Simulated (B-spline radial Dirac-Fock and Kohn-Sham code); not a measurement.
# Rf⁹³⁺: scattering cross sections and density moments

System: rutherfordium as Rf⁹³⁺, [Ne] 3s1 (predicted ground configuration).

These are calculated numbers from a radial B-spline solver; the model is Dirac-Fock densities.

| Item | Value |
| --- | --- |
| Sum of ⟨r⟩ | 0.4904 bohr |
| Sum of ⟨r²⟩ | 0.03473 bohr² |
| Sum of ⟨1/r⟩ | 599.28 per bohr |
| Langevin diamagnetic susceptibility | -0.0275 × 10⁻⁶ cm³/mol |
| Lamb shielding (α²/3)Σ⟨1/r⟩ | 10640 ppm |

Coherent scattering is the Thomson cross section weighted by f₀², without anomalous dispersion; incoherent scattering is Klein-Nishina weighted by S. The Lamb formula is the non-relativistic shielding expression. Electron correlation is left out. A dash stands where the photon energy is too low for the impulse approximation behind that column.

```
hν (keV)  coherent (b)  incoherent (b)  incoherent per electron (b)
       1         80.48               –                            –
  8.0478         79.71               –                            –
      10         79.30               –                            –
 17.4793         76.96               –                            –
      50         59.28               –                            –
     100         34.84           1.926                        0.175
     200         14.13           2.648                        0.241
    1000        0.9822           2.126                        0.193
```

Incoherent scattering overtakes coherent scattering between 200 and 1000 keV.
